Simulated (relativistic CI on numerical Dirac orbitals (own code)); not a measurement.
# Radial parameters of U35+

Calculated at this level of theory: Dirac-Coulomb-Breit CI, orbitals from a KLI potential per configuration, a model potential for QED, unscaled Slater integrals (own radial code, finite nucleus).

Slater integrals F^k, G^k are unscaled and averaged over j, outside the closed core [Ar] 3d10; ζ comes from projecting the Hamiltonian with its Breit term on Σ l·s of the shell.

- 4s2 4p6 4d10 4f11: F^2(4f,4f) = 319170, F^4(4f,4f) = 207790, F^6(4f,4f) = 151870, ζ(4f) = 27659 cm⁻¹; <r>(4f) = 0.3276, <r^2>(4f) = 0.1233 (bohr units).
- 4s2 4p6 4d10 4f10 5s: F^2(4f,4f) = 321710, F^4(4f,4f) = 209550, F^6(4f,4f) = 153190, ζ(4f) = 28146, G^3(4f,5s) = 44931 cm⁻¹; <r>(4f) = 0.3255, <r^2>(4f) = 0.1216, <r>(5s) = 0.585, <r^2>(5s) = 0.3817 (bohr units).
- 4s2 4p6 4d9 4f12: ζ(4d) = 147490, F^2(4f,4f) = 318720, F^4(4f,4f) = 207480, F^6(4f,4f) = 151630, F^2(4d,4f) = 291950, F^4(4d,4f) = 189740, G^1(4d,4f) = 309350, G^3(4d,4f) = 209680, G^5(4d,4f) = 152940, ζ(4f) = 27470 cm⁻¹; <r>(4d) = 0.3427, <r^2>(4d) = 0.1346, <r>(4f) = 0.328, <r^2>(4f) = 0.1236 (bohr units).

Averages of the first 10 configurations, taken without configuration mixing, which lowers the lowest level and can move excited configurations by several eV; other configurations of the list can lie among them:

```tsv
Configuration	Parity	States	Average energy above the lowest level (eV)
4s2 4p6 4d10 4f11	odd	364	24.4
4s2 4p6 4d10 4f10 5s	even	2002	242.1
4s2 4p6 4d9 4f12	even	910	390.5
4s2 4p6 4d10 4f9 5s2	odd	2002	473.2
4s2 4p6 4d8 4f13	odd	630	759.6
4s2 4p6 4d10 4f10 5p	odd	6006	367.8
4s2 4p5 4d10 4f12	odd	546	763.6
4s2 4p6 4d10 4f10 5d	even	10010	515.3
4s 4p6 4d10 4f12	even	182	1091.4
4s2 4p4 4d10 4f13	odd	210	1503.5
```

Cost: the run behind this took 4.1 s of wall time on one thread (processor not recorded).
